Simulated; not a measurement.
Reaction (redistribution): `B[NH][AlH][Cl]` + `CB[SiH2]O` → `BB[SiH2]O` + `C[NH][AlH][Cl]`

Calculated with an electronic-structure code (gas phase, PBE0-D4/def2-TZVP geometries, no zero-point term in ΔE). CBS: MP2 limit from def2 TZ/QZ plus the TZ coupled-cluster correction, frozen cores. DFT in def2-TZVPP. B3LYP here is the variant with VWN-RPA as its local correlation; programs differ in this. One conformer a species, not always the lowest. Close contacts that the SMILES don't draw, and that count in the energies: H···Al 1.99 Å in `B[NH][AlH][Cl]`; H···B 1.34 Å in `BB[SiH2]O`.

```tsv
level	ΔE (kJ/mol)	difference from CCSD(T)/CBS
PBE-D4	158.5	-22.0
revPBE-D4	161.1	-19.4
r2SCAN-D4	173.7	-6.8
PBE0-D4	171.5	-9.0
B3LYP-D4	189.3	8.8
CAM-B3LYP-D4	193.8	13.3
B2PLYP	188.9	8.4
PBE0	172.4	-8.1
B3LYP	191.3	10.8
r2SCANh	176.6	-3.9
CCSD(T)/CBS	180.5	0
```

Largest T1 diagnostic among the species: 0.012.

In def2-TZVPP, CCSD(T) changes the Hartree–Fock value by −60.8 kJ/mol (the triples alone add −9.6 kJ/mol) and MP2 changes it by −67.9 kJ/mol. From BLYP to BHLYP (50 % exact exchange), in def2-TZVPP and without D4, ΔE moves by +24.7 kJ/mol.

CCSD(T)/CBS has its own doubt, a few kJ/mol and more with outer-core shells, so smaller differences from it don't rank the levels.

Wall times of runs on species here (8 to 11 atoms): revPBE-D4/def2-TZVPP single point (4 runs), 1.2 to 4.4 s each; PBE0-D4/def2-TZVP vibrational analysis (4 runs), 60 s to 4.2 min each. They ran on 2 threads of Arm Neoverse V2 or Intel Xeon 6975P-C (where recorded). Some hosts were shared, and the program was a development build.
